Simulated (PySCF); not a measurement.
# Does the structure fit the spectrum?

A compound C$_{6}$H$_{10}$OSi$_{2}$ gives the data below (simulated from a calculation) and was assigned the structure `C=CCC1=CC(=O)[SiH2][SiH2]1`.

$^{13}$C{$^{1}$H} NMR (computed): δ 186.9 (C), 180.3 (C), 159.2 (C), 159.1 (CH), 140.9 (CH), 53.9 (CH2).

$^{1}$H NMR (400 MHz, computed): δ 7.46 (q, 1H), 5.93 (s, 1H), 4.38 (s, 3H), 4.24 (d, 3H), 3.32 (s, 2H).

PySCF calculation with PBE0/pcSseg-1 with gauge-including orbitals and GFN2-xTB geometry; non-relativistic, a single conformation, fast rotation and ring inversion assumed for equivalent nuclei, no solvent.

References, each an isolated molecule treated in the same way: $^{1}$H (σ = 31.72 ppm) and $^{13}$C (σ = 186.93 ppm) vs TMS.

Task: Compare with the shifts computed for the proposed structure, pairing carbons in order of shift.

Result: Mapped SMILES: `[CH2:1]=[CH:2][CH2:3][C:4]1=[CH:5][C:6](=[O:7])[SiH2:8][SiH2:9]1`. Each H is labelled by its parent atom.

```tsv
atom	computed for proposal	given list	difference
C6	236.4	186.9	+49.5
C4	182.0	180.3	+1.7
C5	160.3	159.2	+1.1
C2	144.8	159.1	-14.3
C1	125.7	140.9	-15.2
C3	50.8	53.9	-3.1
```

The rms difference is 22.0 ppm and the largest +49.5 ppm at C6 (carbonyl carbon). The carbon types in order of shift don't match either: C, C, CH, CH, CH2, CH2 for the proposal against C, C, C, CH, CH, CH2 in the data. The proposal doesn't fit.

Task: Which isomer fits?

Result: `C1(/C([SiH3])=C\[SiH3])=CC(=O)C1`.

1. Carbon types of the structure: 3 × C, 2 × CH, 1 × CH2, leaving 6 H on heteroatoms.
2. δC 186.9: ketone carbonyl carbon; low-lying n→π* states of the double bond to the heteroatom give a large paramagnetic term (-259 ppm).
3. δC 180.3: β carbon of a C=C–C=O unit; conjugation with the carbonyl draws π density from the β position.
4. δC 159.2: fully substituted alkene carbon; the olefinic region.
5. δC 159.1: alkene CH; the olefinic region.

Other isomers checked: C=C[SiH2]C1=CC(=O)[SiH2]C1 (rms 26.3 ppm); [SiH3]/C=C\[SiH2]c1ccco1 (rms 30.7 ppm).

The shifts were computed for this structure.

Shifts are as computed. Against solution values, carbons near 30 ppm lie about +3 ppm off and those near 130 ppm about +5 ppm. Of 1309 compounds with measured shifts, 239 miss one by over three times the rms of a fit or turn the order of signals round; such compounds aren't used in these exercises. No couplings were computed; multiplicities are counted from neighbouring protons, with m where these are inequivalent, close in shift, in a saturated or five-membered ring or joined by F or P, and br s for small geminal =CH2 splittings.

Time and hardware: 4 timed runs behind this (PBE0/pcSseg-1 NMR shielding; inputs of 19 atoms) took 36 s to 3.2 min of wall time each, on one thread of various Arm Neoverse and Intel Xeon processors (where recorded). Some hosts were shared with other jobs.
